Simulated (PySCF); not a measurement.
# Checking a proposed structure

A compound C$_{5}$H$_{15}$PSi$_{2}$ gives the data below (simulated from a calculation) and was assigned the structure `CC(C)[SiH2]/C=C\[SiH2]P`.

¹³C{¹H} NMR (computed): δ 32.7 (CH2, 2C), 17.7 (CH3), 10.4 (CH2, 2C).

¹H NMR (500 MHz, computed): δ 4.25 (m, 1H), 3.42 (d, 3H), 2.01 (m, 2H), 1.34 (m, 2H), 1.25 (m, 2H), 1.21 (m, 2H), 1.01 (m, 3H).

How the numbers were obtained: structure optimised with GFN2-xTB, shieldings: GIAO PBE0/pcSseg-1, in PySCF (one averaged value for each set of equivalent atoms, a single conformation, non-relativistic Hamiltonian, isolated molecule).

δ = σ(ref) − σ, references computed at the same level: TMS for ¹H (σref 31.72), ¹³C (σref 186.93).

Problem. Compare with the shifts computed for the proposed structure, pairing carbons in order of shift.

Solution. Structure with atom numbers: `[CH3:1][CH:2]([CH3:3])[SiH2:4]/[CH:5]=[CH:6]\[SiH2:7][PH2:8]`. Hydrogens are named by the atom that carries them.

```tsv
atom	computed for proposal	given list	difference
C6	158.6	32.7	+125.9
C5	154.2	32.7	+121.5
C1	20.9	17.7	+3.2
C3	20.9	10.4	+10.5
C2	17.5	10.4	+7.1
```

The rms difference is 78.5 ppm and the largest +125.9 ppm at C6 (alkene CH). The proposal also would give 4 carbon signals, not 3. The carbon types in order of shift don't match either: CH, CH, CH3, CH3, CH for the proposal against CH2, CH2, CH3, CH2, CH2 in the data. The proposal doesn't fit.

Problem. Which isomer fits?

Solution. `CP1CC[SiH]([SiH3])CC1`.

δC 17.7: methyl carbon bonded to P. δC 10.4: sp3 CH2 bonded to Si; an electropositive neighbour leaves it electron-rich and shielded. δH 2.01, 1.25: hydrogen on an sp3 CH2 bonded to P. δH 1.34, 1.21: hydrogen on an sp3 CH2 bonded to Si.

Other isomers checked: CC(C)[SiH2]/C=C/[SiH2]P (rms 78.9 ppm).

The data come from this structure; uniqueness wasn't tested.

Splittings by ³¹P in the carbon and heteronuclear signals aren't shown, as no couplings were computed. Shifts are as computed. Against solution values, carbons near 30 ppm lie about +3 ppm off and those near 130 ppm about +5 ppm. Of 1211 compounds with measured shifts, 218 miss one by over three times the rms of a fit or turn the order of signals round; such compounds aren't used in these exercises. No couplings were computed; multiplicities are counted from neighbouring protons, with m where these are inequivalent, close in shift, in a saturated or five-membered ring or joined by F or P, and br s for small geminal =CH2 splittings.

Cost: 3 timed runs behind this (PBE0/pcSseg-1 NMR shielding; inputs of 23 atoms) took 95 s to 2.4 min of wall time each, on one thread of Arm Neoverse N1 (where recorded). Some hosts were shared with other jobs.
